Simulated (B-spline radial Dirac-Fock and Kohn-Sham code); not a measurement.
At⁵⁺: photoemission with 1350 eV photons

System: the At⁵⁺ ion, configuration [Xe] 4f14 5d10 6s2.

Level of theory: Dirac-Hartree-Slater photoionisation with all multipoles and Dirac-Fock thresholds; a B-spline atomic structure program. The asymmetry parameter β is from the dipole term alone. Kinetic energies are from the vacuum level.

```
subshell  electrons  binding (eV)  kinetic (eV)  σ (kb)     β
      4s          2        1111.3         238.7    31.4  1.69
   4p1/2          2         971.1         378.9    30.3  0.91
   4p3/2          4         823.8         526.2     109  1.04
   4d3/2          4         596.9         753.1     153  0.82
   4d5/2          6         569.4         780.6     230  1.03
   4f5/2          6         271.3        1078.7     229  0.97
   4f7/2          8         265.0        1085.0       ?     ?
      5s          2         263.7        1086.3    9.67  1.78
   5p1/2          2         211.5        1138.5    9.00  1.48
   5p3/2          4         181.7        1168.3    25.5  1.41
   5d3/2          4         104.5        1245.5    24.3  1.14
   5d5/2          6         100.5        1249.5    35.4  1.29
      6s          2         71.84        1278.2    2.05  1.79
```

Q: What are σ and β for 4f7/2?

A: σ = 293 kb, the largest of all subshells and 25 % of the total, and β = 0.98.

Values without a named source are computed, but for edge energies of neutral atoms, which are taken from tables.
